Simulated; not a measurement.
A set of 12 reactions (group exchange), with CCSD(T)/CBS values in kJ/mol:

```
                                                                   reaction     ΔE
                     `[SiH3][TeH]` + `[CH3][ZnH]` → `[CH3][Zn][TeH]` + SiH₄  -76.4
                      `B[SiH2]OC` + `NC1(F)CO1` → `B[SiH2]N` + `COC1(F)CO1`   37.6
                             `CO[Si](C)(N)F` + BH₃ → `B[Si](C)(N)F` + CH₃OH  143.1
                   `BO[SiH2]B` + `O[SiH](F)F` → `B[Si](O)(F)F` + `B[SiH2]O`  170.8
     `C[B]([AlH2])[GeH3]` + `CC(F)Cl` → `C[C](F)(Cl)[GeH3]` + `C[BH][AlH2]`   34.3
     `C[O][Sn]([OH])([F])[Cl]` + `CCO` → `[OH][Sn]([OH])([F])[Cl]` + `CCOC`  -18.9
                       `[NH2][InH][NH2]` + `BBC` → `CB[BH][InH][NH2]` + NH₃   -9.8
       `C[AsH]N[SiH3]` + `B/C=C/[SiH3]` → `CB/C=C/[SiH3]` + `[SiH3]N[AsH2]`  -23.8
`[CH3][Al]([GaH2])[Br]` + `COCN` → `CO[CH2][GaH2]` + `[CH3][Al]([NH2])[Br]`  -89.9
                `[F][Zn][GaH2]` + `C[SiH3]` → `[SiH3][CH2][Zn][GaH2]` + H–F  100.1
                                    `O[AsH]O` + SiH₄ → `O[AsH][SiH3]` + H₂O  -12.2
        `C#C[SiH]([SiH3])Cl` + `CC1C=N1` → `[SiH3]C1C=N1` + `C#C[SiH](C)Cl`  -30.9
```

Isolated molecules relaxed with PBE0-D4/def2-TZVP; ΔE leaves out vibrations. CCSD(T)/CBS adds triple-zeta CCSD(T) − MP2 to the extrapolated MP2 energy (def2 sets, frozen cores). This one scheme is used for every species. Double bonds are as drawn, so ΔE can hold a change between cis and trans. Functionals use def2-TZVPP. B3LYP here is the variant with VWN-RPA as its local correlation; programs differ in this. Elements past krypton have def2 core potentials. For As, Br, Ga, Ge, In, Sn, Te outer-core shells are correlated without core-valence functions, which leaves a few kJ/mol of doubt a bond. Scalar relativity is left out up to krypton. One conformer a species, not always the lowest.

Q: Give the mean, mean absolute and largest difference (level minus CCSD(T)/CBS, kJ/mol) for: PBE-D4, B3LYP-D4, ωB97M-V, B2PLYP, r2SCAN, PBE0, HF/def2-TZVPP, MP2/def2-TZVPP, SCS-MP2/def2-TZVPP, CCSD/def2-TZVPP, MP2/def2-QZVPP, SCS-MP2/def2-QZVPP, HF/CBS(def2), CCSD/CBS(def2). (Best estimate.)

A: The calculation gave: 
| level | mean | mean absolute | largest |
| --- | --- | --- | --- |
| PBE-D4 | -0.2 | 9.5 | -23.0 |
| B3LYP-D4 | 2.4 | 3.5 | 9.8 |
| ωB97M-V | 1.0 | 3.3 | 7.2 |
| B2PLYP | 2.8 | 3.4 | 11.2 |
| r2SCAN | 1.4 | 5.0 | 10.6 |
| PBE0 | 0.4 | 7.7 | 19.6 |
| HF/def2-TZVPP | 7.2 | 9.6 | 26.8 |
| MP2/def2-TZVPP | 0.1 | 5.3 | -9.7 |
| SCS-MP2/def2-TZVPP | 2.4 | 5.3 | 12.6 |
| CCSD/def2-TZVPP | 1.4 | 1.8 | 5.2 |
| MP2/def2-QZVPP | -0.1 | 4.5 | -11.3 |
| SCS-MP2/def2-QZVPP | 2.1 | 5.5 | 10.4 |
| HF/CBS(def2) | 8.1 | 10.5 | 33.8 |
| CCSD/CBS(def2) | 0.6 | 1.3 | 4.6 |

The largest T1 diagnostic in the set is 0.016, for `[F][Zn][GaH2]` (customary mark 0.02).

CCSD(T)/CBS is a level of theory with its own doubt, and the functionals carry their triple-zeta basis error, so these figures describe this set and don't rank the functionals.

Wall-clock times of runs on species here (2 to 14 atoms): PBE-D4/def2-TZVPP single point (47 runs), 0.2 to 6 s each on 2 to 4 threads, plus one NVIDIA H100 GPU for 3 of the runs; B3LYP-D4/def2-TZVPP single point (47 runs), 0.25 to 10 s each on 2 to 4 threads, plus one NVIDIA H100 GPU for 3 of the runs; wB97M-V/def2-TZVPP single point (47 runs), 0.55 to 29 s each on 2 to 4 threads, plus one NVIDIA H100 GPU for 3 of the runs; CCSD(T)/def2-QZVPP single point (8 runs), 0.75 to 87 s each on 2 threads, plus one NVIDIA H100 GPU for 2 of the runs; PBE0-D4/def2-TZVP relaxation (47 runs), 0.76 to 93 s each on 2 to 4 threads, plus one NVIDIA H100 GPU for 6 of the runs; PBE0-D4/def2-TZVP vibrational analysis (37 runs), 0.8 s to 5.2 min each on 2 to 4 threads, plus one NVIDIA H100 GPU for 2 of the runs. They ran on various AMD EPYC, Arm Neoverse and Intel Xeon processors (where recorded). Some hosts and some GPUs were shared, so the times are rough. The program was a development build.
